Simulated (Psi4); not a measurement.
C2Cl2O2Pt, triplet, at a GFN2-xTB geometry (such geometries of metal compounds can be far from the true shape) (the multiplicity is a formal guess) (core potentials on Pt); M06-2X/def2-SV(P) in Psi4.

Psi4 was given this input:
```
memory 2 GB

molecule {
0 3
  Pt    0.15916785   -0.04136795    0.24333442
  Cl    1.04635049   -0.39351998   -1.99947113
  Cl   -2.16722354    0.68483650    0.28589021
  O     1.12314402    2.85577574    0.23180675
  C     0.83665495    1.76480619    0.34373664
  O    -0.69121357   -2.96803509    0.42852475
  C    -0.30593730   -1.90274047    0.46761986
}

set basis def2-sv(p)
set reference uks

energy('m06-2x')
print_variables()
```

It wrote (shortened):

```
   => Loading Basis Set <=

    Name: DEF2-SV(P)
    Role: ORBITAL
    Keyword: BASIS

    !!!  WARNING: ECP capability is in beta. Please check occupations closely.  !!!

         ---------------------------------------------------------
                                   SCF
               by Justin Turney, Rob Parrish, Andy Simmonett
                          and Daniel G. A. Smith
                              UKS Reference
         ---------------------------------------------------------

  ==> Geometry <==

    Molecular point group: c1
    Full point group: C1

    Geometry (in Angstrom), charge = 0, multiplicity = 3:

       Center              X                  Y                   Z               Mass
    ------------   -----------------  -----------------  -----------------  -----------------
         PT           0.143231711270    -0.037226126551     0.218971388912   194.964791700000
         CL           1.030414351270    -0.389378156551    -2.023834161088    34.968852682000
         CL          -2.183159678730     0.688978323449     0.261527178912    34.968852682000
         O            1.107207881270     2.859917563449     0.207443718912    15.994914619570
         C            0.820718811270     1.768948013449     0.319373608912    12.000000000000
         O           -0.707149708730    -2.963893266551     0.404161718912    15.994914619570
         C           -0.321873438730    -1.898598646551     0.443256828912    12.000000000000

  Running in c1 symmetry.

  Rotational constants: A =      0.04274  B =      0.03450  C =      0.02484 [cm^-1]
  Rotational constants: A =   1281.45788  B =   1034.17283  C =    744.59696 [MHz]
  Nuclear repulsion =  485.543386824647314

  Charge       = 0
  Multiplicity = 3
  Electrons    = 80
  Nalpha       = 41
  Nbeta        = 39

  ==> Algorithm <==

  SCF Algorithm Type is DF.
  DIIS enabled.
  MOM disabled.
  Fractional occupation disabled.
  Guess Type is SAD.
  Energy threshold   = 1.00e-06
  Density threshold  = 1.00e-06
  Integral threshold = 1.00e-12

  ==> Primary Basis <==

  Basis Set: DEF2-SV(P)
    Blend: DEF2-SV(P)
    Number of shells: 51
    Number of basis functions: 117
    Number of Cartesian functions: 125
    Spherical Harmonics?: true
    Max angular momentum: 2

  Core potential: DEF2-SV(P)
    Number of shells: 4
    Number of ECP primitives: 10
    Number of ECP core electrons: 60
    Max angular momentum: 3

  ==> DFT Potential <==

   => LibXC <=

    Version 7.1.2
    S. Lehtola, C. Steigemann, M. J. T. Oliveira, and M. A. L. Marques,  SoftwareX 7, 1–5 (2018) (10.1016/j.softx.2017.11.002)

   => Composite Functional: M06-2X <=

    Hybrid M06-2X Meta-GGA XC Functional  (10.1007/s00214-007-0310-x)
    Y. Zhao and D. G. Truhlar,  Theor. Chem. Acc., 120, 215, 2008

    Deriv               =              1
    GGA                 =           TRUE
    Meta                =           TRUE

    Exchange Hybrid     =           TRUE
    MP2 Hybrid          =          FALSE

   => Exchange Functionals <=

    1.0000   XC_HYB_MGGA_X_M06_2X

   => Exact (HF) Exchange <=

    0.5400               HF

   => Correlation Functionals <=

    1.0000   XC_MGGA_C_M06_2X

   => LibXC Density Thresholds  <==

    XC_MGGA_C_M06_2X:  1.00E-12
    XC_HYB_MGGA_X_M06_2X:  1.00E-15

   => Molecular Quadrature <=

    Radial Scheme          =       TREUTLER
    Pruning Scheme         =           NONE
    Nuclear Scheme         =       TREUTLER

    Blocking Scheme        =         OCTREE
    BS radius alpha        =              1
    Pruning alpha          =              1
    Radial Points          =             75
    Spherical Points       =            302
    Total Points           =         150984
    Total Blocks           =           1233
    Max Points             =            256
    Max Functions          =            100
    Weights Tolerance      =       1.00E-15

   => Loading Basis Set <=

    Name: (DEF2-SV(P) AUX)
    Role: JKFIT
    Keyword: DF_BASIS_SCF

  ==> Integral Setup <==

  SCF_SUBTYPE=INCORE selected. In-core MEM_DF algorithm will be used.
  Using in-core AOs.

  ==> MemDFJK: Density-Fitted J/K Matrices <==

    J tasked:                   Yes
    K tasked:                   Yes
    wK tasked:                   No
    Algorithm:                 Core
    Schwarz Cutoff:           1E-12
    Mask sparsity (%):      10.3587
    Fitting Condition:        1E-10

   => Auxiliary Basis Set <=

  Basis Set: (DEF2-SV(P) AUX)
    Blend: DEF2-UNIVERSAL-JKFIT
    Number of shells: 221
    Number of basis functions: 787
    Number of Cartesian functions: 1015
    Spherical Harmonics?: true
    Max angular momentum: 6

  Minimum eigenvalue in the overlap matrix is 3.4987433723E-03.
  Reciprocal condition number of the overlap matrix is 8.0845733046E-04.
    Using symmetric orthogonalization.

  ==> Pre-Iterations <==

  SCF Guess: Superposition of Atomic Densities via on-the-fly atomic UHF (no occupation information).

   -------------------------
    Irrep   Nso     Nmo
   -------------------------
     A        117     117
   -------------------------
    Total     117     117
   -------------------------

  ==> Iterations <==

                           Total Energy        Delta E     RMS |[F,P]|

   @DF-UKS iter SAD: -1264.85041922324490   -1.26485e+03   0.00000e+00
   @DF-UKS iter   1: -1265.00417124948353   -1.53752e-01   1.03349e-02 DIIS/ADIIS
   @DF-UKS iter   2: -1263.25244388939177    1.75173e+00   1.91866e-02 DIIS/ADIIS
   @DF-UKS iter   3: -1265.65968264314370   -2.40724e+00   2.78928e-03 DIIS/ADIIS
   @DF-UKS iter   4: -1265.69187217312810   -3.21895e-02   1.83628e-03 DIIS/ADIIS
   @DF-UKS iter   5: -1265.71098275873510   -1.91106e-02   3.24078e-04 DIIS/ADIIS
   @DF-UKS iter   6: -1265.71217904797186   -1.19629e-03   1.18033e-04 DIIS/ADIIS
   @DF-UKS iter   7: -1265.71251289787187   -3.33850e-04   3.32654e-05 DIIS
   @DF-UKS iter   8: -1265.71256545966594   -5.25618e-05   1.62555e-05 DIIS
   @DF-UKS iter   9: -1265.71258406646052   -1.86068e-05   7.14375e-06 DIIS
   @DF-UKS iter  10: -1265.71258839954749   -4.33309e-06   3.83688e-06 DIIS
   @DF-UKS iter  11: -1265.71258972763667   -1.32809e-06   1.42449e-06 DIIS
   @DF-UKS iter  12: -1265.71258988337308   -1.55736e-07   8.89966e-07 DIIS
  Energy and wave function converged.

  ==> Post-Iterations <==

   Electrons on quadrature grid:
      Nalpha   =   40.9999896980 ; deviation = -1.030e-05
      Nbeta    =   38.9999897086 ; deviation = -1.029e-05
      Ntotal   =   79.9999794066 ; deviation = -2.059e-05

   @Spin Contamination Metric:   1.088581864E-02
   @S^2 Expected:                2.000000000E+00
   @S^2 Observed:                2.010885819E+00
   @S   Expected:                1.000000000E+00
   @S   Observed:                1.000000000E+00

    Orbital Energies [Eh]
    ---------------------

    Alpha Occupied:

[...]
    Alpha Virtual:

[...]
     117A    282.450728

    Beta Occupied:

[...]
    Beta Virtual:

[...]
    Final Occupation by Irrep:
              A
    DOCC [    39 ]
    SOCC [     2 ]
    NA   [    41 ]
    NB   [    39 ]

  @DF-UKS Final Energy: -1265.71258988337308

   => Energetics <=

    Nuclear Repulsion Energy =            485.5433868246473139
    One-Electron Energy =               -2753.4089834522796991
    Two-Electron Energy =                1047.9952513907578577
    DFT Exchange-Correlation Energy =     -45.8422446464986635
    Empirical Dispersion Energy =           0.0000000000000000
    VV10 Nonlocal Energy =                  0.0000000000000000
    Total Energy =                      -1265.7125898833730844

  UHF NO Occupations:
  HONO-2 :   39  A 1.9977767
  HONO-1 :   40  A 1.0000000
  HONO-0 :   41  A 1.0000000
  LUNO+0 :   42  A 0.0022233
  LUNO+1 :   43  A 0.0014722
  LUNO+2 :   44  A 0.0005265
  LUNO+3 :   45  A 0.0003365

Computation Completed

Properties will be evaluated at   0.000000,   0.000000,   0.000000 [a0]

Properties computed using the SCF density matrix

 Multipole Moments:

 ------------------------------------------------------------------------------------
     Multipole            Electronic (a.u.)      Nuclear  (a.u.)        Total (a.u.)
 ------------------------------------------------------------------------------------

 L = 1.  Multiply by 2.5417464519 to convert [e a0] to [Debye]
 Dipole X            :         21.1797630          -20.4562138            0.7235492
 Dipole Y            :         -5.5046473            5.3165992           -0.1880481
 Dipole Z            :         32.3794283          -31.2732809            1.1061474
 Magnitude           :                                                    1.3350834

 ------------------------------------------------------------------------------------

  Variable Map:
  ----------------------------------------------------------------------------
[...]
  Array Variable Map:
  ----------------------------------------------------------------------------
[...]
[...]
```
